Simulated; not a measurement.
Reactions of H₄O₃Si (`O[SiH](O)O`).

Program: an electronic-structure code. Geometries: PBE0-D4/def2-TZVP. ΔE: electronic, gas phase. CCSD(T)/CBS is the MP2 limit (def2-TZVPP, def2-QZVPP) plus CCSD(T) − MP2 in def2-TZVPP, frozen cores. This one scheme is used for every species, atoms too. Functionals use def2-TZVPP. No spin–orbit coupling; open shells (•) take unrestricted orbitals. Spin–orbit coupling would lower the free atoms: a little for O, Si. Bonds to Ga are less sure, by a few kJ/mol each and by 10 to 20 or more in all where they break to atoms, as the def2 sets lack core-valence functions. Scalar relativity is left out up to krypton. One conformer a species, not always the lowest.

```csv
reaction,CCSD(T)/CBS(def2) (kcal/mol)
`O[SiH](O)O` + `CSC(O)=S` → `CS[SiH](O)O` + `OC(O)=S`,13.1
`O[SiH](O)O` → `[OH]`• + `O[SiH]O`•,?
`O[SiH](O)O` → 4 H• + 3 O• + Si•,?
`O[SiH](O)O` + `C=[CH][GaH][Cl]` → `C=C[SiH](O)O` + `[OH][GaH][Cl]`,11.7
`O[SiH](O)O` + `OBN[SiH2]O` → `O[SiH2]N[Si](O)(O)O` + `BO`,4.5
`O[SiH](O)O` + `[SiH3]`• → `O[Si](O)O`• + SiH₄,?
`O[SiH](O)O` + `C[SiH](O)O` → `C[SiH](O)O[SiH](O)O` + H₂O,-6.4
`O[SiH](O)O` + H• → `O[Si](O)O`• + H₂,-6.4
`O[SiH](O)O` + `F[Si](F)(F)O[Si](Cl)(Cl)Cl` → `O[SiH](O)O[Si](F)(F)F` + `O[Si](Cl)(Cl)Cl`,-2.2
`O[SiH](O)O` + `O[SiH](F)F` → `O[SiH](O)O[SiH](F)F` + H₂O,-5.0
```

(1) Fill in the missing values. (Estimate.)

Largest T1 diagnostic: 0.016, for `OC(O)=S`.

Results:

(1) Computed: `O[SiH](O)O` → `[OH]`• + `O[SiH]O`•: +141.4 kcal/mol; `O[SiH](O)O` → 4 H• + 3 O• + Si•: +758.5 kcal/mol; `O[SiH](O)O` + `[SiH3]`• → `O[Si](O)O`• + SiH₄: +6.5 kcal/mol.

Wall times of runs on species here (2 to 15 atoms): PBE0-D4/def2-TZVPP single point (24 runs), 0.05 to 10 s each on 2 to 4 threads, plus one NVIDIA H100 GPU for 5 of the runs; PBE0-D4/def2-TZVP vibrational analysis (20 runs), 0.15 s to 4.6 min each on 2 to 4 threads, plus one NVIDIA H100 GPU for 3 of the runs. They ran on various AMD EPYC, Arm Neoverse and Intel Xeon processors (where recorded). Some hosts and some GPUs were shared, and the program was a development build.
